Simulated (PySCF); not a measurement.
Finite-field polarisability of Tc⁺ (technetium, charge +1)

[Kr] 4d5 5s1, high-spin 7S determinant. Computed with PySCF 2.14 in aug-cc-pVDZ-PP with ECP28MDF (5s5p4d2f, 54 functions), with scalar relativity through the core potential. Frozen: 4s2 4p6. Energy changes in a uniform field (μhartree):

```json
{"axis": "x", "F (au)": "0.002", "HF": "-98.276", "MP2": "-86.376", "CCSD": "-87.612", "CCSD(T)": "-87.432"}
{"axis": "x", "F (au)": "0.004", "HF": "-392.920", "MP2": "-345.465", "CCSD": "-350.367", "CCSD(T)": "-349.651"}
```

(1) Derive α along x at CCSD(T) from the two fields.

(2) And the mean polarisability at each level?

A double-zeta set is small for polarisabilities.

Answers

(1) With ΔE = −αF²/2 − γF⁴/24, α = −(16 ΔE(F) − ΔE(2F))/(6F²) = 43.72 bohr³.

(2) HF 49.15, MP2 43.19, CCSD 43.81, CCSD(T) 43.72 bohr³.
